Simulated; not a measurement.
Coupled-cluster diagnostics for cyclo-(Cl2SnNMe)2 (C₂H₆Cl₄N₂Sn₂).

Geometry of the singlet (r2SCAN-D4/def2-SVP):

```xyz
16

Sn   -1.1977   -0.8431   -0.3694
Cl   -2.3927   -0.4706   -2.3598
Cl   -2.2936   -2.6371    0.6599
N    -0.8058    0.7668    0.8277
C    -1.6809    1.8060    1.3323
Sn    1.2076    0.7728    0.4748
Cl    2.5761    0.6342    2.3686
Cl    2.0995    2.5479   -0.7832
N     0.8376   -0.9914   -0.4894
C     1.6778   -1.7842   -1.3647
H    -1.9383    2.5795    0.5842
H    -2.6242    1.3691    1.7028
H    -1.2177    2.3138    2.1958
H     2.6963   -1.8686   -0.9481
H     1.2906   -2.8149   -1.4405
H     1.7655   -1.3803   -2.3911
```

In the def2 sets Sn takes a core potential; there is no spin–orbit coupling. Correlated methods freeze 32 core orbitals; core or outer-core shells of Sn are correlated, in sets that lack core-valence functions.

Task: Estimate the CCSD(T) correlation energy, the shares of MP2 and (T), T1 and the reference's ⟨S²⟩ for: charge 0, singlet, own geometry in def2-SVP; and the rough time on 2 threads of AMD EPYC 7R13 on a shared host and a share (18 GiB) of an NVIDIA H100 80GB HBM3.

Result: 
```
                          state     basis  correlation (eV)  MP2 share (%)  (T) share (%)     T1  ⟨S²⟩ (pure)  wall time
charge 0, singlet, own geometry  def2-SVP           -40.346           91.4            3.0  0.011  0.00 (0.00)       11 s
```
Customary marks for T1 are 0.02 (closed shells), 0.045 (open shells) and about 0.05 (3d metals). T1 stays under 0.02 throughout.
